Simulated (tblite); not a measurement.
C₆H₁₁N₂, charge -1, singlet, geometry from GFN2-xTB (a state made from the parent by changing its charge); GFN1-xTB run with tblite.

The tblite input:
```
$ tblite run mol.xyz --method gfn1 --charge -1 --spin 0 --json tblite.json --no-restart

# file mol.xyz
19

C     -1.35478424    -0.32057441     1.63004056
C     -1.07756315    -0.22688917     0.11633367
C     -2.01169093    -1.20509723    -0.61434423
C     -1.37743007     1.20367267    -0.36193770
N      0.27566245    -0.61836612    -0.22694756
C      1.29040269    -0.01790131     0.29349956
C      2.59037517     0.04531759    -0.42718374
N      2.96944616     1.18744988    -0.66190595
H     -2.39584031    -0.07969580     1.84936242
H     -1.14255768    -1.32918864     1.98126033
H     -0.71528809     0.37192070     2.17295069
H     -3.05868894    -0.95837036    -0.43372325
H     -1.82053476    -2.21981762    -0.27263143
H     -1.81322385    -1.16447791    -1.68221941
H     -0.68583867     1.90072135     0.10630165
H     -2.40023133     1.49568559    -0.11697651
H     -1.23572690     1.26484727    -1.43900997
H      1.17516755     0.79407832     1.03532982
H      3.02114578    -0.93045796    -0.79711868
```

Question: Write the output that tblite gives for this input, abridged.

Answer: 
```
xTB calculator
 | screened Coulomb repulsion
 | Coulomb electrostatics
 |  * isotropic Klopman-Ohno-Mataga-Nishimoto electrostatics
 |  * onsite third-order electrostatics
 | DFT-D3(BJ) dispersion correction

halogen bonding energy    0.0000000000000E+00 Eh
repulsion energy          3.2955549178154E-01 Eh
dispersion energy        -8.2400272312058E-03 Eh
number of electrons       4.6000000000000E+01 e
integral cutoff           1.9731147476801E+01 bohr

------------------------------------------------------------
  cycle        total energy    energy error   density error
------------------------------------------------------------
      1     -24.79818717871  -2.5119503E+01   6.4191048E-01
      2     -25.06309912017  -2.6491194E-01   3.8642959E-01
      3     -25.06795380171  -4.8546815E-03   2.2013233E-01
      4     -25.08533448798  -1.7380686E-02   8.7718272E-02
      5     -25.12138736330  -3.6052875E-02   2.6322280E-02
      6     -25.12509471964  -3.7073563E-03   6.6019823E-03
      7     -25.12526822638  -1.7350674E-04   1.4045202E-03
      8     -25.12526396105   4.2653348E-06   1.0584991E-03
      9     -25.12526854919  -4.5881457E-06   2.5715155E-04
     10     -25.12526867475  -1.2556042E-07   1.2205457E-04
     11     -25.12526875937  -8.4613465E-08   1.7667965E-05
------------------------------------------------------------

electronic energy        -2.5446584223916E+01 Eh
total energy             -2.5125268759366E+01 Eh

Post processing:
 | Mayer-Wiberg bond orders

[Info] JSON dump of results written to 'tblite.json'
```
